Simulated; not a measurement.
No91+, 11 electrons, occupied as [Ne] 3s1.

Calculated with a radial shooting solver on a logarithmic mesh with Libxc functionals: Dirac Kohn-Sham, LB94 model potential, spin-unpolarised, spherical densities, finite nucleus; Fermi nuclear charge, rms radius 5.9 fm (estimated from 0.836 A^(1/3) + 0.57 fm).

Energy parts (eV):
| part | energy |
|---|---|
| kinetic | 919748.61 |
| electron-nucleus | -1600163.02 |
| Hartree | 37514.87 |
(The LB94 potential has no energy functional, so no total or exchange-correlation energy is given.)

Orbitals (lengths in bohr, moments of r in powers of bohr; <r^-3> diverges for s and p1/2; r(max) is where P^2 peaks):
1s1/2: occ. 2; eigenvalue (eV) -160137.9; r(max) 0.006626; <1/r> 149.7; small-component weight 1.63e-01
2s1/2: occ. 2; eigenvalue (eV) -38854.46; r(max) 0.04085; <1/r> 39.33; small-component weight 4.01e-02
2p1/2: occ. 2; eigenvalue (eV) -38136.98; r(max) 0.02799; <1/r> 39.47; small-component weight 4.03e-02
2p3/2: occ. 4; eigenvalue (eV) -31424.75; r(max) 0.03821; <r^-3> 53780; <1/r> 26.12; small-component weight 3.27e-02
3s1/2: occ. 1; eigenvalue (eV) -15907.68; r(max) 0.1115; <1/r> 15.34; small-component weight 1.61e-02

The highest occupied level is 3s1/2 at -15907.7 eV. For comparison, the ionisation energy in NIST's Atomic Spectra Database is 15800 eV (theoretical). In exact Kohn-Sham theory the highest level is minus the ionisation energy, but local and semilocal functionals leave it too shallow, through self-interaction and a potential that decays too fast; potentials with the right tail come closer. The density falls to 0.001 e/bohr^3 at r = 0.35 bohr. The electron density at the nucleus is 1.405e+07 e/bohr^3. Summed over all electrons, <r^2> = 0.03665 bohr^2, which gives a Langevin (diamagnetic) susceptibility term of -0.029 x 10^-6 cm^3/mol.

Beside tabulated values, note that spin-unpolarised runs miss the spin-polarisation part of the exchange energy of open shells.

Run time: the run behind this took 0.08 s of wall time on one thread (processor not recorded).
